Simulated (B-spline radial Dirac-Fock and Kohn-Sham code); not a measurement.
# The M4-N45N45 Auger spectrum of Bk²⁸⁺

System: berkelium as Bk²⁸⁺, configuration 1s2 2s2 2p6 3s2 3p6 3d10 4s2 4p6 4d10 4f14 5s2 5p6 5d1.

Calculated with a radial atomic solver, using ΔSCF Dirac-Fock with Breit, self-energy and vacuum polarisation, finite nucleus, configuration average. The two-hole levels come from diagonalising the Coulomb interaction among the jj configurations; intensities are independent-particle Coulomb rates. Kinetic energies are from the vacuum level. Electron correlation is not included. Open outer shells are spectators and are not coupled to the holes.

| kinetic energy (eV) | J | leading jj holes (weight) | leading LS term (weight) | intensity (%) |
| --- | --- | --- | --- | --- |
| 1641.3 | 0 | N4N4 (0.99) | ³P0 (0.52) | 8.4 |
| 1654.3 | 2 | N4N4 (1.00) | ³F2 (0.62) | 25.6 |
| 1707.2 | 4 | N4N5 (1.00) | ¹G4 (0.85) | 28.8 |
| 1708.1 | 1 | N4N5 (1.00) | ³P1 (1.00) | 8.9 |
| 1710.3 | 2 | N4N5 (1.00) | ³P2 (0.51) | 13.2 |
| 1715.5 | 3 | N4N5 (1.00) | ³F3 (1.00) | 14.3 |
| 1756.9 | 0 | N5N5 (0.99) | ¹S0 (0.52) | 0.1 |
| 1767.8 | 2 | N5N5 (1.00) | ¹D2 (0.49) | 0.4 |
| 1772.4 | 4 | N5N5 (1.00) | ³F4 (0.85) | 0.1 |

The strongest line, by its leading LS label ¹G4, lies at 1707.2 eV. The mean weight of the leading component is 1.00 in jj and 0.71 in LS coupling, so jj labels describe these levels better.
